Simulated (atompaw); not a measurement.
**Building the PAW (atompaw) potential for N (Z = 7) (LDA (PW92), scalar-relativistic).**

```json
{
  "Element": "N",
  "Generator": "atompaw 4.2.0.5",
  "Type": "PAW",
  "Functional": "LDA (PW92)",
  "Relativity": "scalar-relativistic",
  "Frozen core": "[He]",
  "Valence charge": "5",
  "Reference configuration": "2s2 2p3",
  "Partial waves": "2s (bound): rc 1.00 bohr; 2s channel at -0.9 Ry: rc 2.15 bohr; 2p (bound): rc 2.15 bohr; 2p channel at -0.2 Ry: rc 2.15 bohr",
  "Local potential": "troulliermartins scheme with l = 2 at 1 Ry, radius 1.95 bohr",
  "Core correction": "smooth core density matched at 1.65 bohr",
  "Augmentation charge": "sinc compensation charge, radius 1.85 bohr; PAW radius 2.15 bohr; waves and projectors: custom rrkj gramschmidtortho"
}
```

(1) Does the generator finish with these settings?

Results:

(1) No. atompaw 4.2.0.5 stopped with "atompaw: The overlap operator has at least one negative eigenvalue!": the overlap operator built from these waves and projectors is not positive definite.

Time and hardware: the atompaw run behind this lasted 2 s of wall time on one thread (processor not recorded).
